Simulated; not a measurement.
Stepwise reaction of `C[O][Ga]([O]C)[O]C` with hydrogen sulfide, as a gas-phase model of exchange steps in deposition or etching. ΔE in kJ/mol.

Program: an electronic-structure code. Geometries: PBE0-D4/def2-TZVP. ΔE: electronic, gas phase. CBS: MP2 limit from def2 TZ/QZ plus the TZ coupled-cluster correction, frozen cores. This one scheme is used for every species. Functionals use def2-TZVPP. B3LYP here is the variant with VWN-RPA as its local correlation; programs differ in this. For Ga outer-core shells are correlated without core-valence functions, which leaves a few kJ/mol of doubt a bond. Scalar relativity is left out up to krypton. Each species was taken in one conformer, which may not be the lowest.

| step | reaction | PBE-D4 | B3LYP-D4 | ωB97M-V | CCSD(T)/CBS |
| --- | --- | --- | --- | --- | --- |
| 1 | `C[O][Ga]([O]C)[O]C` + H₂S → `C[O][Ga]([SH])[O]C` + CH₃OH | -48.3 | -40.9 | -43.0 | -41.8 |
| 2 | `C[O][Ga]([SH])[O]C` + H₂S → `C[O][Ga]([SH])[SH]` + CH₃OH | -44.0 | -37.5 | -39.1 | -38.4 |

(1) Give the row of step 3, `C[O][Ga]([SH])[SH]` + H₂S → `[SH][Ga]([SH])[SH]` + CH₃OH. (Estimate.)

(2) By hand: ΔE of the 3 steps together at CCSD(T)/CBS.

Answers

(1) The calculation gave: 
```
step                                                   reaction  PBE-D4  B3LYP-D4  ωB97M-V  CCSD(T)/CBS
   3  `C[O][Ga]([SH])[SH]` + H₂S → `[SH][Ga]([SH])[SH]` + CH₃OH   -38.7     -33.4    -34.7        -34.2
```

(2) (-41.8) + (-38.4) + (-34.2) = -114.4 kJ/mol, or -38.1 kJ/mol a step.

In ΔE each step is higher than the one before. All are downhill at CCSD(T)/CBS. PBE-D4 differs from CCSD(T)/CBS by -6.5 to -4.5 kJ/mol a step. Isolated molecules leave out the surface, adducts and barriers. Largest T1 diagnostic: 0.014.

Wall-clock times of runs on species here (3 to 16 atoms): PBE-D4/def2-TZVPP single point (6 runs), 0.2 to 7.5 s each on 2 to 4 threads, plus one NVIDIA H100 GPU for 2 of the runs; PBE0-D4/def2-TZVP vibrational analysis (4 runs), 2.9 s to 2.2 min each on 2 to 4 threads, plus one NVIDIA H100 GPU for one of the runs. The processor was AMD EPYC 7R13 (where recorded). Some hosts and some GPUs were shared with other jobs. The program was a development build.
